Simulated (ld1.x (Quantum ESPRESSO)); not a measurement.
**Logarithmic derivatives: chromium (Cr), PAW**

| Quantity | Value |
| --- | --- |
| Element | Cr (Z = 24) |
| Generator | ld1.x (Quantum ESPRESSO) 7.5 |
| Type | PAW |
| Functional | PBEsol |
| Relativity | scalar-relativistic |
| Frozen core | [Ne] 3s2 |
| Valence charge | 12 |
| Reference configuration | 3p6 3d5 4s1 4p0 |
| Partial waves | 4s (bound): rcut 2.00, rcutus 2.70 bohr; 4s channel at 0.05 Ry: rcut 2.00, rcutus 2.70 bohr; 3p (bound): rcut 1.50, rcutus 1.95 bohr; 4p (bound, empty): rcut 1.50, rcutus 1.95 bohr; 3d (bound): rcut 0.85, rcutus 1.05 bohr; 3d channel at 0.7 Ry: rcut 0.85, rcutus 1.05 bohr |
| Local potential | all-electron potential smoothed inside 1.75 bohr (lloc = -2) |
| Core correction | a·sin(br)/r model core, default radius (ld1.x builds one for every PAW set, though the input has nlcc=.false.) |
| Augmentation charge | BESSEL, radius 0.90 bohr |

The phase is arctan(r·u′/u) with u = r·R(r), unwrapped; energies in Ry, scanned from -5 to 5 Ry. A pole is an energy at which the radial function vanishes at the test radius. The pseudo phase is shifted by a multiple of π to meet the all-electron one at the reference energy, and phase errors are pseudo minus all-electron; the curves can meet again beyond the range given. Levels narrower than the energy grid can be missing from the lists of poles.

| channel | radius (bohr) | reference energy (Ry) | poles, all-electron | poles, pseudo | unbroken range about the reference energy with phases within 0.05 rad | phase error 1 Ry above the reference energy (rad) |
| --- | --- | --- | --- | --- | --- | --- |
| s | 2.94 | -0.30 | 1.19 | 1.19, 3.40 | below 2.6 | -0.000 |
| p | 2.94 | -0.07 | -3.32, 2.01 | -3.32, 2.01 | below 4.7 | -0.000 |
| d | 2.94 | -0.22 | -0.07, 3.46 | -0.07, 3.46 | the whole range | +0.000 |

Phases in the p channel:

```tsv
E (Ry)	all-electron	pseudo
-5.00	1.411	1.411
-4.74	1.407	1.407
-4.48	1.401	1.401
-4.22	1.395	1.395
-3.96	1.387	1.387
-3.70	1.375	1.375
-3.44	1.340	1.340
-3.18	-1.748	-1.748
-2.92	-1.772	-1.772
-2.66	-1.787	-1.787
-2.40	-1.801	-1.801
-2.14	-1.818	-1.818
-1.88	-1.837	-1.837
-1.62	-1.861	-1.861
-1.36	-1.892	-1.892
-1.10	-1.933	-1.933
-0.84	-1.992	-1.992
-0.58	-2.082	-2.082
-0.32	-2.236	-2.236
-0.06	-2.540	-2.540
0.20	-3.159	-3.159
0.46	-3.869	-3.869
0.72	-4.255	-4.255
0.98	-4.444	-4.444
1.24	-4.551	-4.552
1.50	-4.622	-4.622
1.76	-4.673	-4.673
2.02	-4.713	-4.714
2.28	-4.748	-4.749
2.54	-4.780	-4.781
2.80	-4.812	-4.813
3.06	-4.845	-4.847
3.32	-4.884	-4.886
3.58	-4.932	-4.934
3.84	-4.996	-5.000
4.10	-5.093	-5.101
4.36	-5.263	-5.278
4.62	-5.614	-5.651
4.88	-6.334	-6.397
```

The run behind this took 4.2 s on one thread (processor not recorded).
